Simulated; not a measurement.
Ac18+, configuration [Xe] 4f14 5d3.

Calculated with a radial shooting solver on a logarithmic mesh with Libxc functionals: Dirac Kohn-Sham, PBE, spin-unpolarised, spherical densities, finite nucleus; open shells fill j = l - 1/2 first; Fermi nuclear charge, rms radius 5.6697 fm.

Energy parts (eV):
total: -698365.66
kinetic: 840617.81
electron-nucleus: -1763038.86
Hartree: 235933.61
exchange-correlation: -11878.22

Orbitals (lengths in bohr, moments of r in powers of bohr; r(90%) holds 90 % of the orbital's charge):
[
 {"orbital": "1s1/2", "occ.": "2", "eigenvalue (eV)": "-107130.1", "<r^4>": "2.337e-07", "r(90%)": "0.0265", "<r>": "0.01434"},
 {"orbital": "2s1/2", "occ.": "2", "eigenvalue (eV)": "-20060.61", "<r^4>": "0.00003222", "r(90%)": "0.0938", "<r>": "0.05945"},
 {"orbital": "2p1/2", "occ.": "2", "eigenvalue (eV)": "-19352.39", "<r^4>": "0.00001858", "r(90%)": "0.0815", "<r>": "0.04832"},
 {"orbital": "2p3/2", "occ.": "4", "eigenvalue (eV)": "-16102.39", "<r^4>": "0.00003333", "r(90%)": "0.0945", "<r>": "0.05814"},
 {"orbital": "3s1/2", "occ.": "2", "eigenvalue (eV)": "-5273.972", "<r^4>": "0.001148", "r(90%)": "0.228", "<r>": "0.1546"},
 {"orbital": "3p1/2", "occ.": "2", "eigenvalue (eV)": "-4949.088", "<r^4>": "0.0009779", "r(90%)": "0.220", "<r>": "0.1454"},
 {"orbital": "3p3/2", "occ.": "4", "eigenvalue (eV)": "-4206.263", "<r^4>": "0.001498", "r(90%)": "0.244", "<r>": "0.1631"},
 {"orbital": "3d3/2", "occ.": "4", "eigenvalue (eV)": "-3680.226", "<r^4>": "0.0009566", "r(90%)": "0.219", "<r>": "0.1409"},
 {"orbital": "3d5/2", "occ.": "6", "eigenvalue (eV)": "-3526.815", "<r^4>": "0.001083", "r(90%)": "0.226", "<r>": "0.1462"},
 {"orbital": "4s1/2", "occ.": "2", "eigenvalue (eV)": "-1577.396", "<r^4>": "0.02357", "r(90%)": "0.483", "<r>": "0.3369"},
 {"orbital": "4p1/2", "occ.": "2", "eigenvalue (eV)": "-1431.725", "<r^4>": "0.02415", "r(90%)": "0.487", "<r>": "0.3356"},
 {"orbital": "4p3/2", "occ.": "4", "eigenvalue (eV)": "-1240.331", "<r^4>": "0.03561", "r(90%)": "0.536", "<r>": "0.3710"},
 {"orbital": "4d3/2", "occ.": "4", "eigenvalue (eV)": "-1004.907", "<r^4>": "0.03790", "r(90%)": "0.547", "<r>": "0.3688"},
 {"orbital": "4d5/2", "occ.": "6", "eigenvalue (eV)": "-969.2244", "<r^4>": "0.04223", "r(90%)": "0.562", "<r>": "0.3795"},
 {"orbital": "4f5/2", "occ.": "6", "eigenvalue (eV)": "-660.5425", "<r^4>": "0.04622", "r(90%)": "0.576", "<r>": "0.3709"},
 {"orbital": "4f7/2", "occ.": "8", "eigenvalue (eV)": "-651.4369", "<r^4>": "0.04864", "r(90%)": "0.583", "<r>": "0.3761"},
 {"orbital": "5s1/2", "occ.": "2", "eigenvalue (eV)": "-598.6540", "<r^4>": "0.3870", "r(90%)": "0.968", "<r>": "0.6898"},
 {"orbital": "5p1/2", "occ.": "2", "eigenvalue (eV)": "-541.2789", "<r^4>": "0.4500", "r(90%)": "1.01", "<r>": "0.7133"},
 {"orbital": "5p3/2", "occ.": "4", "eigenvalue (eV)": "-492.3450", "<r^4>": "0.6241", "r(90%)": "1.09", "<r>": "0.7759"},
 {"orbital": "5d3/2", "occ.": "3", "eigenvalue (eV)": "-403.8736", "<r^4>": "0.8737", "r(90%)": "1.19", "<r>": "0.8369"},
 {"orbital": "5d5/2", "occ.": "0", "eigenvalue (eV)": "-395.4831", "<r^4>": "0.9484", "r(90%)": "1.22", "<r>": "0.8549"}
]

The highest occupied level is 5d3/2 at -403.87 eV. The density falls to 0.001 e/bohr^3 at r = 1.85 bohr.

Cost: the calculation behind this needed 0.16 s (wall time) on one thread (processor not recorded).
